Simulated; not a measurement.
P, configuration [Ne] 3s2 3p3.

Calculated with a radial shooting solver on a logarithmic mesh with Libxc functionals: non-relativistic Kohn-Sham, PBE, spin-polarised, spherical densities, point nucleus; open shells are filled with parallel spins first.

Energy parts (hartree):
part                      energy
total                 -341.11568
kinetic                340.65398
electron-nucleus      -812.21094
Hartree                153.45283
exchange-correlation   -23.01155

Orbitals (lengths in bohr, moments of r in powers of bohr; <r^-3> diverges for s and p1/2; r(max) is where P^2 peaks):
\begin{tabular}{lrrrrr}
orbital & occ. & eigenvalue (hartree) & r(max) & <1/r> & <r^-3> \\ \hline
1s up & 1 & -76.34334 & 0.06803 & 14.56 & - \\
1s down & 1 & -76.33247 & 0.06803 & 14.56 & - \\
2s up & 1 & -6.34691 & 0.4205 & 2.806 & - \\
2s down & 1 & -6.33565 & 0.4207 & 2.805 & - \\
2p up & 3 & -4.56456 & 0.3546 & 2.705 & 62.75 \\
2p down & 3 & -4.54921 & 0.3550 & 2.704 & 62.67 \\
3s up & 1 & -0.54128 & 1.585 & 0.7178 & - \\
3s down & 1 & -0.44123 & 1.567 & 0.7208 & - \\
3p up & 3 & -0.23129 & 1.833 & 0.5806 & 3.770 \\
3p down & 0 & -0.13735 & 1.840 & 0.5585 & 3.562 \\
\end{tabular}

The highest occupied level is 3p up at -6.294 eV. Summed over all electrons, <r^2> = 30.33 bohr^2, which gives a Langevin (diamagnetic) susceptibility term of -24 x 10^-6 cm^3/mol. The density falls to 0.001 e/bohr^3 at r = 4.22 bohr. The electron density at the nucleus is 2191 e/bohr^3. Virial ratio -V/T = 2.00136. Spin moment in Bohr magnetons: 3.

The calculation behind this took 0.2 s of wall time on one thread (processor not recorded).
